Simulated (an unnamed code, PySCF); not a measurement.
C₂H₂Cl₂, SMILES Cl/C=C\Cl.

The structure is a stationary point at ωB97X-D3(BJ)/def2-SVP.

Vertical ionisation energy (IE) and electron affinity (EA) in eV. Rows of orbital energies are one-electron estimates. Where ΔSCF, EOM or ADC give a negative EA the extra electron is unbound and the value depends on the basis.

| level | IE | EA |
|---|---|---|
| −ε(HOMO), −ε(LUMO), CAM-B3LYP/def2-TZVPD (PySCF) | 8.73 | -0.49 |
| −ε(HOMO), −ε(LUMO), PBE/def2-TZVPD (PySCF) | 6.27 | 1.60 |
| ΔSCF, PBE0/def2-SVPD (unnamed code), final states of multiplicity 2 and 2 | 9.69 | -1.35 |
| ΔSCF, PBE/def2-SVPD (unnamed code), final states of multiplicity 2 and 2 | [?] | [?] |

Task: What belongs in the gaps? (The exact figures need the calculation; the answer reports its results.)

Result: 
- ΔSCF, PBE/def2-SVPD (unnamed code), final states of multiplicity 2 and 2, IE: 9.48
- ΔSCF, PBE/def2-SVPD (unnamed code), final states of multiplicity 2 and 2, EA: -1.30

Task: What vertical singlet–triplet gap does ΔSCF give with PBE0/def2-SVPD (unnamed code) and with PBE/def2-SVPD (unnamed code)? (Estimate from the structure and the level; the computed values follow.)

Result: 3.90 and 3.98 eV (triplet above singlet where positive).
